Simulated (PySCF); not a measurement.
HN2 (SMILES N#[NH+]), charge +1, singlet, geometry from GFN2-xTB; MP2/3-21G in PySCF.

Starting point, a job that works:

PySCF was given this input:
```python
from pyscf import gto, scf, mp

mol = gto.M(
    atom='''
N    -0.000000   -0.000000   -0.644814
N     0.000000    0.000000    0.435382
H     0.000000    0.000000    1.466024
''',
    basis='3-21g',
    charge=1,
    spin=0,
    verbose=4,
)

mf = scf.RHF(mol)
mf.kernel()

pt = mp.MP2(mf)
pt.kernel()
print('E(MP2) = %.10f' % pt.e_tot)
mf.analyze()
```

It converges to -108.74129 Eh.

Edit:
```diff
     atom='''
-N    -0.000000   -0.000000   -0.644814
-N     0.000000    0.000000    0.435382
-H     0.000000    0.000000    1.466024
+N    -0.00000000   -0.00000000   -1.21852158
+N     0.00000000    0.00000000    0.82275251
+H     0.00000000    0.00000000    2.77038349
 ''',
```

Question: Predict the outcome of the edited job.

Answer: Coordinates in bohr were typed where the program reads ångström. The run ends without an error, but with the wrong result: -108.42130 Eh against -108.74129 Eh for the correct input (200.8 kcal/mol). Signs: nuclear repulsion 15.53 Eh in place of 29.35 Eh; MP2 correlation energy -0.5711 Eh in place of -0.2402 Eh.

Edit:
```diff
     atom='''
-N    -0.000000   -0.000000   -0.644814
-N     0.000000    0.000000    0.435382
-H     0.000000    0.000000    1.466024
+N    -0.00000000   -0.00000000   -0.64481385
+N     0.00000000    0.00000000    0.43538188
+H     0.00000000    0.00000000    0.58997817
 ''',
```

Question: Predict the outcome of the edited job.

Answer: Atom 3 was placed far too close to atom 2. The run ends without an error, but with the wrong result: -96.43359 Eh against -108.74129 Eh for the correct input (12.31 Eh). Signs: nuclear repulsion 50.97 Eh in place of 29.35 Eh; MP2 correlation energy -0.2556 Eh in place of -0.2402 Eh.

Edit:
```diff
     atom='''
-N    -0.000000   -0.000000   -0.644814
-N     0.000000    0.000000    0.435382
-H     0.000000    0.000000    1.466024
+N    -0.00000000   -0.00000000   -0.64481385
+N     0,00000000    0.00000000    0.43538188
+H     0.00000000    0.00000000    1.46602381
 ''',
```

Question: Predict the outcome of the edited job.

Answer: A coordinate of atom 2 has a decimal comma. The run ends without an error, but with the wrong result: -106.55214 Eh against -108.74129 Eh for the correct input (2.19 Eh). Signs: nuclear repulsion 44.49 Eh in place of 29.35 Eh; MP2 correlation energy -0.1539 Eh in place of -0.2402 Eh.

Edit:
```diff
     charge=1,
-    spin=0,
+    spin=2,
 )
-mf = scf.RHF(mol)
+mf = scf.UHF(mol)
 mf.kernel()
```

Question: Predict the outcome of the edited job.

Answer: The spin was typed as 2, another state of the same parity. The run ends without an error, but with the wrong result: -108.41916 Eh against -108.74129 Eh for the correct input (202.1 kcal/mol). Signs: electrons (alpha, beta) 8, 6 in place of 7, 7; <S^2> 2.18 in place of 0.00; MP2 correlation energy -0.1634 Eh in place of -0.2402 Eh.
